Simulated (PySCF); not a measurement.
## At⁸⁴⁺: ionisation energy

At⁸⁴⁺ 1s1 (2S) → At⁸⁵⁺ (bare nucleus), as a difference of total energies. Computed with PySCF 2.14 in an uncontracted even-tempered set (16 s from 290 bohr⁻², ratio 2.2; 7 p from 430 bohr⁻², ratio 2.4; 4 d from 1300 bohr⁻², ratio 2.4; 3 f from 1900 bohr⁻², ratio 2.4; 3 g from 2900 bohr⁻², ratio 2.4), with scalar relativity by spin-free X2C-1e. The calculations carry no spin-orbit coupling.

```tsv
method	ionisation energy (eV)
UHF	110088.7
LDA	109974.4
PBE	110104.6
PBE0	110100.6
r2SCAN	110105.7
BP86	110117.3
PW91	110107.5
```

For one electron Hartree-Fock is exact for this Hamiltonian up to the basis; QED and nuclear recoil make up the gap, and the density functionals add self-interaction.

For comparison: 109887.2 ± 1.5 eV (theoretical estimate listed by NIST; NIST Atomic Spectra Database, ionization energies).
